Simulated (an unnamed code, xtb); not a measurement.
GeH5SbSi2: which of two structures lies lower

We compare I, a singlet given by its coordinates, with II, a singlet given by its coordinates. Both are isolated molecules in the gas phase, relaxed with PBE0-D3(BJ)/def2-SVP.

I (Å):

```xyz
9

Ge    0.7753   -4.1606   -0.4457
Sb   -1.8169   -3.1148   -0.7959
Si    0.1382   -1.5994   -1.2817
Si   -0.4799   -3.1619    1.3971
H     0.3687   -0.4227   -0.3923
H     0.4492   -1.2851   -2.7059
H     1.4240   -2.4696   -0.8392
H    -1.0449   -4.1278    2.3855
H    -0.1554   -1.8463    2.0281
```

Close contacts (Å): Ge1–Sb2 2.82, Ge1–Si3 2.77, Ge1–Si4 2.44, Sb2–Si3 2.52, Sb2–Si4 2.57, Ge1–H7 1.85, Si3–H5 1.49, Si3–H6 1.49, Si3–H7 1.61, Si4–H8 1.49, Si4–H9 1.49.

II (Å):

```yaml
atoms:
  - { symbol: Ge, position_ang: [1.2025, -2.7391, 0.0230] }
  - { symbol: Sb, position_ang: [-0.9305, -0.8902, 0.5505] }
  - { symbol: Si, position_ang: [-0.1314, -1.8141, -1.6834] }
  - { symbol: Si, position_ang: [-0.6567, -3.2885, 1.3602] }
  - { symbol: H, position_ang: [0.4764, -0.7853, -2.5762] }
  - { symbol: H, position_ang: [-0.8961, -2.8275, -2.4683] }
  - { symbol: H, position_ang: [2.4902, -2.0894, 0.5605] }
  - { symbol: H, position_ang: [-1.4655, -4.4260, 0.8315] }
  - { symbol: H, position_ang: [-0.4573, -3.4061, 2.8338] }
```

Close contacts (Å): Ge1–Sb2 2.87, Ge1–Si3 2.36, Ge1–Si4 2.36, Sb2–Si3 2.55, Sb2–Si4 2.55, Ge1–H7 1.54, Si3–H5 1.49, Si3–H6 1.49, Si4–H8 1.49, Si4–H9 1.49.

Energies in hartree; the thermal terms are from PBE0-D3(BJ)/def2-SVP harmonic frequencies (ideal gas, rigid rotor, one conformer each, 400 K, 1 atm) and include the zero-point energy:

```
                               I            II
E, CCSD(T)/def2-SVP  −2895.539906  −2895.550507
    E, MP2/def2-SVP  −2895.474085  −2895.488073
  E, MP2/def2-TZVPP  −2896.263404  −2896.274204
  zero-point energy      0.042514      0.042529
       H(400 K) − E      0.055902      0.056088
       G(400 K) − E     −0.006103     −0.006186
```

Task: Correct the CCSD(T) difference for the basis set by the MP2 change, then work out ΔE, ΔE₀, ΔH and ΔG for I → II in kJ/mol (1 Eh = 2625.50 kJ/mol) and the equilibrium ratio [II]/[I].

Result: 1. Differences II − I: CCSD(T) −0.010601, MP2 in the small set −0.013988, MP2 in the large set −0.010800 Eh.
2. ΔE = −0.010601 + (−0.010800 − (−0.013988)) = −0.007413 Eh = −19.46 kJ/mol.
3. ΔE₀ = ΔE + ΔZPE = −0.007413 + (+0.000015) Eh = −19.42 kJ/mol.
4. ΔH = ΔE + (+0.000186) Eh = −18.97 kJ/mol.
5. ΔG = ΔE + (−0.000083) Eh = −19.68 kJ/mol, so ΔS = (ΔH − ΔG)/T = +1.8 J/(mol K).
6. kT = 1.2667 mEh, so K = [II]/[I] = exp(−ΔG/kT) = exp(+5.92) ≈ 370.

Structure II is favoured at this temperature. An error of 4 kJ/mol in ΔG would change K by a factor of 3.3. Mirror images and further conformers aren't counted.

Other levels gave ΔE = −16.9 (PBE0-D3(BJ)/def2-SVP); −30.4 (HF/def2-SVP); −36.7 (MP2/def2-SVP); −27.8 (CCSD(T)/def2-SVP) kJ/mol. The correlated steps freeze 23 core orbitals; the filled d shell of Ge and Sb is correlated, in a basis made for valence electrons. Atoms past krypton carry core potentials in the def2 sets, without spin–orbit terms. Programs: unnamed code.

The unnamed code was a development build.
